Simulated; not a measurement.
Species: the fermium ion Fm+. Configuration: [Rn] 5f13 (not the ground configuration).

All-electron calculation, non-relativistic Kohn-Sham, PBE, spin-polarised, spherical densities, point nucleus; open shells are filled with parallel spins first (spin-orbit coupling, left out, can overturn this in heavy ions); relativity is left out, which matters for an element this heavy. Program: a radial shooting solver on a logarithmic mesh with Libxc functionals.

Energy parts (hartree):
part                       energy
total                 -31287.8093
kinetic                31281.9807
electron-nucleus      -74268.4136
Hartree                12198.9113
exchange-correlation    -500.2876

Orbitals (lengths in bohr, moments of r in powers of bohr; <r^-3> diverges for s and p1/2; r(90%) holds 90 % of the orbital's charge):
orbital  occ.  eigenvalue (hartree)  r(90%)  <r^-3>      <r^2>
1s up       1             -4389.612  0.0268       -  0.0003050
1s down     1             -4389.612  0.0268       -  0.0003050
2s up       1             -774.0248  0.0965       -   0.004654
2s down     1             -774.0242  0.0965       -   0.004654
2p up       3             -751.0196  0.0855   36510   0.003409
2p down     3             -751.0192  0.0855   36510   0.003409
3s up       1             -200.1107   0.227       -    0.02769
3s down     1             -200.1036   0.227       -    0.02768
3p up       3             -188.6427   0.219    8418    0.02515
3p down     3             -188.6361   0.219    8418    0.02515
3d up       5             -167.2131   0.196    1547    0.01887
3d down     5             -167.2082   0.196    1547    0.01887
4s up       1             -52.36908   0.465       -     0.1208
4s down     1             -52.36644   0.465       -     0.1207
4p up       3             -46.91370   0.468    2265     0.1201
4p down     3             -46.91087   0.468    2265     0.1201
4d up       5             -36.69810   0.469   386.7     0.1167
4d down     5             -36.69470   0.469   386.7     0.1167
4f up       7             -22.41222   0.459   104.4     0.1044
4f down     7             -22.40682   0.459   104.4     0.1044
5s up       1             -11.24736   0.932       -     0.4903
5s down     1             -11.22580   0.932       -     0.4900
5p up       3              -9.02416   0.973   575.9     0.5280
5p down     3              -9.00197   0.973   576.5     0.5277
5d up       5              -5.07742    1.09   83.58     0.6372
5d down     5              -5.05417    1.09   83.65     0.6370
6s up       1              -1.43922    2.23       -      2.701
6s down     1              -1.42626    2.24       -      2.717
6p up       3              -0.86654    2.62   72.62      3.621
6p down     3              -0.85684    2.63   71.72      3.651
5f up       7              -0.45481    1.70   12.22      1.394
5f down     6              -0.43332    1.72   12.16      1.414

The highest occupied level is 5f down at -11.791 eV. The spin density at the nucleus is 0.0581 e/bohr^3 (1s 0.0003, 2s -0.0837, 3s -0.1732, 4s -0.0184, 5s -0.5424, 6s 0.8755). Spin moment in Bohr magnetons: 1.

Run time: the calculation behind this took 0.21 s of wall time on one thread (processor not recorded).
